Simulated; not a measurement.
Start from `[SiH3]CC1[SiH2][SiH2]1` and change one atom or group to get `ClC1[SiH2][SiH2]1`.

PBE0-D4/def2-TZVP geometries, multiplicity 1. Each molecule was computed in one conformer, which needn't be the lowest. `ClC1[SiH2][SiH2]1` holds a close contact that its SMILES doesn't draw: H···Si 1.61 Å.

| property | `[SiH3]CC1[SiH2][SiH2]1` |
| --- | --- |
| HOMO energy (PBE/def2-TZVPP) / eV | -5.71 |
| size of the dipole moment (ωB97M-V/def2-TZVPP) / D | 0.65 |
| HOMO–LUMO gap (PBE/def2-TZVPP) / eV | 4.63 |
| LUMO energy (ωB97M-V/def2-TZVPP) / eV | 1.40 |
| HOMO energy (PBE0/def2-TZVPP) / eV | -6.70 |
| LUMO energy (PBE0/def2-TZVPP) / eV | -0.26 |

(1) Give the same properties after the change, and the shifts. (Estimate.)

Results:

(1) The program gave:
| property | `ClC1[SiH2][SiH2]1` | shift |
| --- | --- | --- |
| HOMO energy (PBE/def2-TZVPP) / eV | -5.66 | 0.05 |
| size of the dipole moment (ωB97M-V/def2-TZVPP) / D | 2.25 | 1.60 |
| HOMO–LUMO gap (PBE/def2-TZVPP) / eV | 3.38 | -1.25 |
| LUMO energy (ωB97M-V/def2-TZVPP) / eV | 0.42 | -0.98 |
| HOMO energy (PBE0/def2-TZVPP) / eV | -6.64 | 0.06 |
| LUMO energy (PBE0/def2-TZVPP) / eV | -1.46 | -1.20 |

With PBE0 the HOMO rises by 0.06 eV and the LUMO falls by 1.20 eV, so the gap narrows by about 1.26 eV. PBE moves the HOMO by 0.05 eV and ωB97M-V by 0.04 eV. Dipoles are sizes alone; their direction can turn.

Positive LUMOs are unbound, so they and the gaps depend on the basis.

Wall times of runs on species here (9 to 15 atoms): PBE0-D4/def2-TZVPP single point (2 runs), 2.5 to 5 s each on 2 threads, plus one NVIDIA H100 GPU for one of the runs; PBE0-D4/def2-TZVP vibrational analysis, 2.9 min on 2 threads. They ran on AMD EPYC 7R13 or Arm Neoverse V1. The hosts and some GPUs were shared, and the program was a development build.
